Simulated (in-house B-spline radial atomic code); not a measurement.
Orbital energies and mean radii along the 27-electron series, configuration 1s2 2s2 2p6 3s2 3p6 3d3/2(4) 3d5/2(5). The effective charge is n√(-2ε), a non-relativistic measure. Computed with a B-spline radial code for spherical atoms: Dirac-Hartree-Fock, jj configuration that fills j = l - 1/2 first, finite nuclei.

```
  ion   Z  energy of 3p3/2 (Eh)  mean radius of 3p3/2 (bohr)  energy of 3s1/2 (Eh)  mean radius of 3s1/2 (bohr)  effective charge of 3p3/2
Re48+  75               -176.38                      0.19503               -197.76                      0.19181                     56.346
Os49+  76               -182.89                      0.19181               -205.32                      0.18837                     57.376
Ir50+  77               -189.52                      0.18869               -213.04                      0.18501                     58.407
Pt51+  78               -196.28                      0.18566               -220.93                      0.18175                     59.439
Au52+  79               -203.16                      0.18272               -229.01                      0.17857                     60.472
Hg53+  80               -210.16                      0.17987               -237.26                      0.17547                     61.505
Tl54+  81               -217.28                       0.1771               -245.69                      0.17246                     62.538
Pb55+  82               -224.53                       0.1744               -254.31                      0.16951                     63.573
Bi56+  83                -231.9                      0.17178               -263.12                      0.16664                     64.608
Po57+  84                -239.4                      0.16923               -272.12                      0.16384                     65.644
At58+  85                     ?                            ?                     ?                            ?                          ?
Rn59+  86               -254.76                      0.16433                -290.7                      0.15844                     67.718
Fr60+  87               -262.64                      0.16198               -300.29                      0.15583                     68.756
Ra61+  88               -270.63                      0.15969               -310.09                      0.15328                     69.796
Ac62+  89               -278.76                      0.15745               -320.11                      0.15078                     70.835
Th63+  90                     ?                            ?                     ?                            ?                          ?
Pa64+  91                     ?                            ?                     ?                            ?                          ?
 U65+  92                -303.9                      0.15108               -351.44                       0.1436                     73.961
Np66+  93               -312.54                      0.14906               -362.35                       0.1413                     75.004
Pu67+  94                -321.3                      0.14708               -373.47                      0.13905                     76.049
Am68+  95                -330.2                      0.14515               -384.85                      0.13685                     77.095
Cm69+  96               -339.22                      0.14327               -396.48                      0.13468                     78.141
```

Task: Fill in the row of At58+.

Result: energy of 3p3/2 (Eh): -247.02; mean radius of 3p3/2 (bohr): 0.16675; energy of 3s1/2 (Eh): -281.31; mean radius of 3s1/2 (bohr): 0.16111; effective charge of 3p3/2: 66.681.

Task: Fill in the row of Th63+.

Result: energy of 3p3/2 (Eh): -287.01; mean radius of 3p3/2 (bohr): 0.15528; energy of 3s1/2 (Eh): -330.33; mean radius of 3s1/2 (bohr): 0.14834; effective charge of 3p3/2: 71.876.

Task: Fill in the row of Pa64+.

Result: energy of 3p3/2 (Eh): -295.39; mean radius of 3p3/2 (bohr): 0.15315; energy of 3s1/2 (Eh): -340.78; mean radius of 3s1/2 (bohr): 0.14594; effective charge of 3p3/2: 72.918.

Task: How does the screening of 3p3/2 change?

Result: Z less the effective charge goes from 18.65 at Z = 75 to 17.86 at Z = 96; as the effective charge is taken from the energy by the non-relativistic formula, relativistic binding enters this too.

Timing: 22 timed runs behind this took 0.26 to 1.5 s of wall time each (median 0.41 s), on one thread (processor not recorded).
